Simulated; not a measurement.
Start from `CO[SiH](F)[Se]C` and change one atom or group to get `C[Se][SiH](F)Cl`.

PBE0-D4/def2-TZVP geometries, multiplicity 1. Each molecule was computed in one conformer, which needn't be the lowest.

Scalar relativity is left out up to krypton.

```csv
property,`CO[SiH](F)[Se]C`
LUMO energy (PBE0/def2-TZVPP) / eV,-0.22
LUMO energy (ωB97M-V/def2-TZVPP) / eV,1.57
LUMO energy (PBE/def2-TZVPP) / eV,-1.11
HOMO energy (B3LYP/def2-TZVPP) / eV,-6.66
size of the dipole moment (PBE/def2-TZVPP) / D,2.31
size of the dipole moment (ωB97M-V/def2-TZVPP) / D,2.42
```

Q: What does the change do to each property? (Best estimate.)

A: The calculation gave: 
```json
{"property": "LUMO energy (PBE0/def2-TZVPP) / eV", "`C[Se][SiH](F)Cl`": "-0.69", "shift": "-0.47"}
{"property": "LUMO energy (ωB97M-V/def2-TZVPP) / eV", "`C[Se][SiH](F)Cl`": "1.16", "shift": "-0.41"}
{"property": "LUMO energy (PBE/def2-TZVPP) / eV", "`C[Se][SiH](F)Cl`": "-1.56", "shift": "-0.45"}
{"property": "HOMO energy (B3LYP/def2-TZVPP) / eV", "`C[Se][SiH](F)Cl`": "-6.87", "shift": "-0.21"}
{"property": "size of the dipole moment (PBE/def2-TZVPP) / D", "`C[Se][SiH](F)Cl`": "2.34", "shift": "0.03"}
{"property": "size of the dipole moment (ωB97M-V/def2-TZVPP) / D", "`C[Se][SiH](F)Cl`": "2.38", "shift": "-0.04"}
```

With PBE0 the HOMO falls by 0.21 eV and the LUMO falls by 0.47 eV, so the gap narrows by about 0.26 eV. PBE moves the HOMO by -0.20 eV and ωB97M-V by -0.19 eV. Dipoles are sizes alone; their direction can turn.

B3LYP here is the variant with VWN-RPA as its local correlation; programs differ in this.

Spin–orbit coupling is left out; it splits and shifts lone-pair levels of the heavy atoms by tenths of an eV.

Positive LUMOs are unbound, so they and the gaps depend on the basis.

Wall times of runs on species here (9 to 13 atoms): PBE0-D4/def2-TZVPP single point (2 runs), 2.4 to 7 s each on 2 to 4 threads, plus one NVIDIA H100 GPU for one of the runs; PBE0-D4/def2-TZVP vibrational analysis, 5.1 min on 4 threads. The processor was AMD EPYC 7R13 (where recorded). Some hosts and some GPUs were shared, so the times are rough. The program was a development build.
